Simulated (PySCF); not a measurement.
Molfile (atoms numbered from 1):
```
C8H12NP
     RDKit          3D

 22 22  0  0  0  0  0  0  0  0999 V2000
   -1.0862    1.6802   -0.1714 C   0  0  0  0  0  0  0  0  0  0  0  0
   -0.9110    0.2439    0.3241 C   0  0  0  0  0  0  0  0  0  0  0  0
   -1.2406    0.1874    1.8211 C   0  0  0  0  0  0  0  0  0  0  0  0
   -1.8607   -0.6737   -0.4562 C   0  0  0  0  0  0  0  0  0  0  0  0
    0.5241   -0.2140    0.1063 C   0  0  0  0  0  0  0  0  0  0  0  0
    0.9043   -1.4939    0.4869 C   0  0  0  0  0  0  0  0  0  0  0  0
    2.4933   -2.1546    0.3045 P   0  0  0  0  0  0  0  0  0  0  0  0
    3.2648   -0.7825   -0.4246 C   0  0  0  0  0  0  0  0  0  0  0  0
    2.6028    0.3982   -0.6908 C   0  0  0  0  0  0  0  0  0  0  0  0
    1.3352    0.6741   -0.4501 N   0  0  0  0  0  0  0  0  0  0  0  0
   -0.4180    2.3489    0.3629 H   0  0  0  0  0  0  0  0  0  0  0  0
   -2.1123    2.0047   -0.0141 H   0  0  0  0  0  0  0  0  0  0  0  0
   -0.8526    1.7467   -1.2297 H   0  0  0  0  0  0  0  0  0  0  0  0
   -2.2463    0.5644    1.9923 H   0  0  0  0  0  0  0  0  0  0  0  0
   -1.1896   -0.8290    2.2040 H   0  0  0  0  0  0  0  0  0  0  0  0
   -0.5417    0.8016    2.3848 H   0  0  0  0  0  0  0  0  0  0  0  0
   -1.6035   -0.6722   -1.5133 H   0  0  0  0  0  0  0  0  0  0  0  0
   -2.8844   -0.3220   -0.3504 H   0  0  0  0  0  0  0  0  0  0  0  0
   -1.8152   -1.6978   -0.0942 H   0  0  0  0  0  0  0  0  0  0  0  0
    0.1650   -2.1453    0.9342 H   0  0  0  0  0  0  0  0  0  0  0  0
    4.3133   -0.8636   -0.6795 H   0  0  0  0  0  0  0  0  0  0  0  0
    3.1492    1.2179   -1.1498 H   0  0  0  0  0  0  0  0  0  0  0  0
  1  2  1  0
  2  3  1  0
  2  4  1  0
  2  5  1  0
  5  6  2  0
  6  7  1  0
  7  8  2  0
  8  9  1  0
  9 10  2  0
 10  5  1  0
  1 11  1  0
  1 12  1  0
  1 13  1  0
  3 14  1  0
  3 15  1  0
  3 16  1  0
  4 17  1  0
  4 18  1  0
  4 19  1  0
  6 20  1  0
  8 21  1  0
  9 22  1  0
M  END
```

Theoretical values (PySCF 2.14.0 with density-fitted response routines): structure optimised with GFN2-xTB, shieldings: GIAO PBE0/pcSseg-1. Averaged over atoms made equivalent by symmetry, fast rotation or ring inversion, no solvent, one computed conformer, relativity neglected.

References, each an isolated molecule treated in the same way: ¹³C (σref 186.93) against TMS.

Do the ¹³C shifts follow the atomic charges (in e)? Tabulate both.

Results:


```csv
atoms,hybridisation,δ (ppm),σ para (ppm),Hirshfeld,IAO,Mulliken,ESP-fitted
C5,sp2,176.2,-244,+0.08,+0.15,+0.30,+0.37
C9,sp2,156.3,-218,+0.02,+0.01,+0.16,-0.03
C6,sp2,154.4,-229,-0.11,-0.41,-0.38,-0.22
C8,sp2,152.3,-233,-0.12,-0.42,-0.46,-0.01
C2,sp3,41.8,-100,+0.02,+0.04,-0.67,+0.53
C1/C3/C4,sp3,32.6,-93,-0.12,-0.41,-0.12,-0.53
```

Correlation coefficients of δ with charge over these carbons: Hirshfeld +0.22, IAO +0.15, Mulliken +0.47, ESP-fitted +0.14; with the paramagnetic shielding -1.00. Among the 4 sp2 carbons alone: Hirshfeld +0.84, IAO +0.81, Mulliken +0.78, ESP-fitted +0.91. With so few points, grouped by hybridisation, these coefficients are fragile. Charge is one influence among several: hybridisation and low-lying excitations act through the paramagnetic term.

Shifts are as computed. Against solution values, carbons near 30 ppm lie about +3 ppm off and those near 130 ppm about +5 ppm. Of 1211 compounds with measured shifts, 218 miss one by over three times the rms of a fit or turn the order of signals round; such compounds aren't used in these exercises.

Cost: the PBE0/pcSseg-1 NMR shielding run behind this (22 atoms in its input) took 63 s of wall time on one thread of Arm Neoverse V1, with a peak memory of 1.1 GiB. The host was shared, so the time is rough.
